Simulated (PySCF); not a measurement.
Isomers of C5H4O2, one GFN2-xTB conformer each. Single-point energies are computed at PBE0/pcSseg-1 (PySCF, gas phase, no added dispersion term), electronic only.

```csv
SMILES,GFN2-xTB relative energy (kJ/mol)
O=c1cccco1,0.0
O=Cc1ccco1,35.3
O=C1C=CC(=O)C1,60.4
CC(=O)C#CC=O,232.5
```

Conformers: `[O:1]=[CH:2][c:3]1[cH:4][cH:5][cH:6][o:7]1` with O1–C2–C3–C4 0°.

**Question.** What does PBE0/pcSseg-1 give for the same structures?

**Answer.** 
```
        SMILES  PBE0/pcSseg-1 E (Eh)  PBE0/pcSseg-1 (kJ/mol)  GFN2-xTB (kJ/mol)  point group
    O=c1cccco1            -342.94614                     0.0                0.0           Cs
O=C1C=CC(=O)C1            -342.94070                    14.3               60.4          C2v
    O=Cc1ccco1            -342.92862                    46.0               35.3           Cs
  CC(=O)C#CC=O            -342.86457                   214.2              232.5           C1
```

Both levels put the same isomer lowest; measured from each level's own lowest isomer, the values differ by up to 46.1 kJ/mol (O=C1C=CC(=O)C1: 60.4 against 14.3). 

**Question.** Which frontier levels, dipoles and rotational constants go with these structures?

**Answer.** 
```csv
SMILES,"HOMO (eV, PBE0/pcSseg-1)",LUMO (eV),dipole (D),"A, B, C (MHz)"
O=c1cccco1,-7.09,-1.86,4.78,"5765, 2913, 1935"
O=C1C=CC(=O)C1,-7.54,-2.86,1.67,"6787, 2213, 1686"
O=Cc1ccco1,-7.29,-1.84,3.70,"8280, 2063, 1651"
CC(=O)C#CC=O,-8.28,-2.57,2.86,"8572, 1102, 1013"
```

**Question.** As an exercise, what shares would exp(−E/RT) give at 2000 K from these electronic energies alone (no entropy, no degeneracies)?

**Answer.** RT = 16.629 kJ/mol: O=c1cccco1 67.3 %, O=C1C=CC(=O)C1 28.5 %, O=Cc1ccco1 4.2 %, CC(=O)C#CC=O under 0.1 %.

Cost: 4 timed runs behind this (PBE0/pcSseg-1 NMR shielding; inputs of 11 atoms) took 9.2 to 21 s of wall time each, on one thread of Arm Neoverse N1 (where recorded). Some hosts were shared, so the times are rough.
